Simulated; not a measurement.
Consider the redistribution: `C[CH](C)[InH][CH](C)C` + `C[N](C)[Ga]([F])[SH]` → `C[CH](C)[In]([CH](C)C)[N](C)C` + `[F][GaH][SH]`.

Calculated with an electronic-structure code (gas phase, PBE0-D4/def2-TZVP geometries, no zero-point term in ΔE). CBS: MP2 limit from def2 TZ/QZ plus the TZ coupled-cluster correction, frozen cores. DFT in def2-TZVPP. def2 core potentials past Kr. For Ga, In outer-core shells are correlated without core-valence functions, which leaves a few kJ/mol of doubt a bond. Scalar relativity is left out up to krypton. One conformer a species, not always the lowest.

`C[CH](C)[InH][CH](C)C`:

```xyz
22

C     1.923   -1.248    2.241
C     1.035   -0.250    1.516
C    -0.187    0.118    2.353
In    0.393   -0.955   -0.454
C    -0.367    0.446   -1.953
C    -1.503   -0.149   -2.775
C    -0.757    1.788   -1.348
H     2.837   -1.475    1.685
H     1.407   -2.198    2.411
H     2.226   -0.868    3.226
H     1.608    0.667    1.332
H    -0.803    0.887    1.879
H     0.113    0.502    3.337
H    -0.829   -0.750    2.542
H     0.447   -2.660   -0.819
H     0.489    0.605   -2.621
H    -1.822    0.541   -3.567
H    -1.221   -1.091   -3.252
H    -2.387   -0.349   -2.160
H    -1.603    1.691   -0.659
H    -1.064    2.500   -2.125
H     0.064    2.248   -0.790
```

`C[N](C)[Ga]([F])[SH]`:

Cartesian coordinates in Å:
```
C 1.635 0.361 0.297
N 0.302 0.008 -0.126
C 0.216 -0.445 -1.490
Ga -1.123 0.129 0.965
F -0.808 0.705 2.595
S -3.185 -0.371 0.449
H 2.319 -0.496 0.218
H 2.049 1.171 -0.319
H 1.633 0.695 1.336
H 0.831 -1.341 -1.656
H -0.813 -0.698 -1.757
H 0.561 0.326 -2.193
H -3.616 -0.044 1.680
```

`C[CH](C)[In]([CH](C)C)[N](C)C`:

Z-matrix (Å, degrees):
```
C
C 1 1.524
H 1 1.098 2 110.8
H 1 1.095 2 111.8 3 118.8
H 1 1.093 2 112.5 3 -120.3
In 2 2.180 1 110.7 3 176.8
C 2 1.522 1 111.4 3 -57.0
H 2 1.096 1 108.4 3 62.5
C 6 2.180 2 134.3 1 108.0
N 6 2.040 2 112.8 1 -72.0
H 7 1.094 2 111.7 1 -62.6
H 7 1.098 2 111.0 1 56.5
H 7 1.093 2 112.5 1 176.6
C 9 1.522 6 112.8 2 -17.3
C 9 1.524 6 110.7 2 108.2
H 9 1.096 6 104.7 2 -135.2
C 10 1.436 6 123.9 2 177.4
C 10 1.436 6 123.9 2 -2.8
H 14 1.094 9 111.7 6 62.4
H 14 1.098 9 111.0 6 -178.5
H 14 1.093 9 112.5 6 -58.3
H 15 1.093 9 112.5 6 56.5
H 15 1.098 9 110.8 6 176.7
H 15 1.095 9 111.8 6 -64.4
H 17 1.103 10 112.1 6 119.3
H 17 1.093 10 111.1 6 -0.9
H 17 1.103 10 112.0 6 -121.0
H 18 1.093 10 111.1 6 -0.3
H 18 1.103 10 112.1 6 119.9
H 18 1.103 10 112.1 6 -120.4
```

`[F][GaH][SH]`:

Cartesian coordinates in Å:
```
F -0.048 0.265 1.754
Ga 0.625 -0.089 0.172
S -0.866 -0.051 -1.422
H 2.140 -0.380 0.057
H -1.852 0.254 -0.560
```

Task: Is it downhill or uphill in electronic energy at CCSD(T)/CBS, and by how much? (Estimate.)

Result: Computed: Uphill: ΔE = +9.4 kJ/mol.

Task: What do these levels give: r2SCAN-D4, PBE0-D4, ωB97X-V, B2PLYP, PBE, r2SCAN, MP2/def2-TZVPP, CCSD(T)/def2-TZVPP, HF/def2-QZVPP, MP2/def2-QZVPP, SCS-MP2/def2-QZVPP, HF/CBS(def2)? (Estimate.)

Result: Computed: r2SCAN-D4 10.6, PBE0-D4 14.5, ωB97X-V 15.1, B2PLYP 13.4, PBE 9.8, r2SCAN 12.7, MP2/def2-TZVPP 10.6, CCSD(T)/def2-TZVPP 12.5, HF/def2-QZVPP 31.0, MP2/def2-QZVPP 8.4, SCS-MP2/def2-QZVPP 11.7, HF/CBS(def2) 30.9 kJ/mol.

Largest T1 diagnostic among the species: 0.014.

In def2-TZVPP, CCSD(T) changes the Hartree–Fock value by −19.5 kJ/mol (the triples alone add −4.4 kJ/mol) and MP2 changes it by −21.4 kJ/mol. The D4 term adds −3.6 kJ/mol with B3LYP and −3.0 kJ/mol with PBE0; it sums over pairs of atoms, weighted by their polarisabilities, and B3LYP, whose exchange is more repulsive, gets the larger term. From PBE to PBE0 (25 % exact exchange), in def2-TZVPP and without D4, ΔE moves by +7.6 kJ/mol.

B3LYP here is the variant with VWN-RPA as its local correlation; programs differ in this.

Wall times of runs on species here (5 to 30 atoms): PBE0-D4/def2-TZVPP single point (4 runs), 2.3 to 7.5 s each on 2 to 10 threads, plus one NVIDIA H100 GPU for 3 of the runs; r2SCAN-D4/def2-TZVPP single point (4 runs), 3.2 to 7.5 s each on 2 to 10 threads, plus one NVIDIA H100 GPU for 3 of the runs; MP2/def2-QZVPP single point (3 runs), 7.5 to 13 s each on one NVIDIA H100 GPU, with 2 to 10 threads; CCSD(T)/def2-QZVPP single point, 17 s on one NVIDIA H100 GPU, with 2 threads; CCSD(T)/def2-TZVPP single point (4 runs), 14 to 94 s each on 2 to 10 threads, plus one NVIDIA H100 GPU for 3 of the runs; PBE0-D4/def2-TZVP vibrational analysis, 77 s on 2 threads. The processor was AMD EPYC 7R13 (where recorded). Some hosts and some GPUs were shared with other jobs. The program was a development build.
